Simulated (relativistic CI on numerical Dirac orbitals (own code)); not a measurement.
# Forbidden lines of Fr LXXXIV

These numbers are calculated, not measured: Dirac-Coulomb-Breit CI, separate exchange-only KLI orbitals for each configuration, QED by a radiative potential, unscaled Slater integrals (own radial code, finite nucleus).

Configuration list (outside the closed core 1s2): 2s², 2s2p, 2p², 2p3s, 2p3p, 2s3s, 2s3p, 2s3d, 2s4s, 2s4p, 2s4d, 2s4f, 3s², 3s3p, 3p². Levels of other configurations are missing.

| λ vac (nm) | Lower | Upper | Type | A (s⁻¹) | gf | Branching (%) |
| --- | --- | --- | --- | --- | --- | --- |
| 0.05659 | 2s2p ³P°1 [3] | 2s4f ³F°3 [45] | E2 | 1.58e+13 | 5.30e-03 | 2.1 |
| 0.06578 | 2s2p ³P°2 [5] | 2s4f ³F°4 [47] | E2 | 2.02e+13 | 1.18e-02 | 2.8 |
| 0.06617 | 2s2p ¹P°1 [6] | 2s4f ¹F°3 [48] | E2 | 1.71e+13 | 7.85e-03 | 2.4 |
| 0.07315 | 2s2p ³P°0 [2] | 2s3p ³P°2 [19] | E2 | 2.02e+12 | 8.11e-04 | 11.6 |
| 0.07332 | 2s2p ³P°1 [3] | 2s3p ³P°2 [19] | E2 | 3.12e+12 | 1.26e-03 | 17.9 |
| 0.08983 | 2s2p ³P°2 [5] | 2s3p ³P°2 [19] | E2 | 3.03e+12 | 1.83e-03 | 17.3 |
| 0.09057 | 2s2p ¹P°1 [6] | 2s3p ³P°2 [19] | E2 | 1.21e+12 | 7.41e-04 | 6.9 |
| 0.09633 | 2s2p ³P°2 [5] | 2s3p ³P°0 [14] | E2 | 8.49e+12 | 1.18e-03 | 95.1 |
| 0.09719 | 2s2p ¹P°1 [6] | 2s3p ³P°0 [14] | M1 | 3.56e+11 | 5.04e-05 | 4.0 |
| 0.39888 | 2s2p ³P°1 [3] | 2s2p ³P°2 [5] | M1 | 1.34e+11 | 1.59e-03 | 98.0 |

Terms are leading LS components. Brackets give the number of a level in order of energy, since labels repeat. The list gives strong lines, with weight on those to low levels, among the lowest 48 of 58 levels, so that lines to higher ones, which can be the strongest, are missing. Levels whose partners in the same complex of configurations lie outside the list can be far off, and so can their lines. Rates are taken at the computed energies, electric ones in the length gauge.

At this charge energies of transitions that change n are usually good to better than 1 %, and those within a shell (Δn = 0) to a few per cent.

LS names give the leading component of a level, which can be under half, so a name can repeat, a term be missing and a line seem to break the LS rules.

Run time: the run behind this took 0.6 s of wall time on one thread (processor not recorded).
